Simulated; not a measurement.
All-electron atom: Zn4+ in [Ne] 3s2 3p5.75 3d8.25 (fractional occupations, a model configuration).

Method: Dirac Kohn-Sham, AM05, spin-unpolarised, spherical densities, finite nucleus; open shells fill j = l - 1/2 first; Fermi nuclear charge, rms radius 3.9283 fm; computed with a radial shooting solver on a logarithmic mesh with Libxc functionals.

Energy parts (Ry):
total: -3576.14593
kinetic: 3641.86517
electron-nucleus: -8507.24635
Hartree: 1423.24740
exchange-correlation: -134.01214

Orbitals (lengths in bohr, moments of r in powers of bohr):
orbital  occ.  eigenvalue (Ry)     <r^2>  small-component weight
1s1/2       2        -703.7240  0.003413                1.17e-02
2s1/2       2        -89.98540   0.06046                2.23e-03
2p1/2       2        -79.90146   0.04724                2.22e-03
2p3/2       4        -78.15107   0.04877                2.18e-03
3s1/2       2        -14.28218    0.5218                5.11e-04
3p1/2       2        -11.06338    0.5606                4.67e-04
3p3/2    3.75        -10.82872    0.5763                4.56e-04
3d3/2       4         -5.41999    0.7403                3.47e-04
3d5/2    4.25         -5.38832    0.7476                3.44e-04
4s1/2       0         -3.60699     3.862                9.59e-05
4p1/2       0         -2.86834     4.895                7.86e-05
4p3/2       0         -2.83968     4.990                7.76e-05

The highest occupied level is 3d5/2 at -73.312 eV. The electron density at the nucleus is 2.497e+04 e/bohr^3. The density falls to 0.001 e/bohr^3 at r = 2.41 bohr. Summed over all electrons, <r^2> = 10.88 bohr^2, which gives a Langevin (diamagnetic) susceptibility term of -8.62 x 10^-6 cm^3/mol.

The calculation behind this needed 0.09 s of wall time on one thread (processor not recorded).
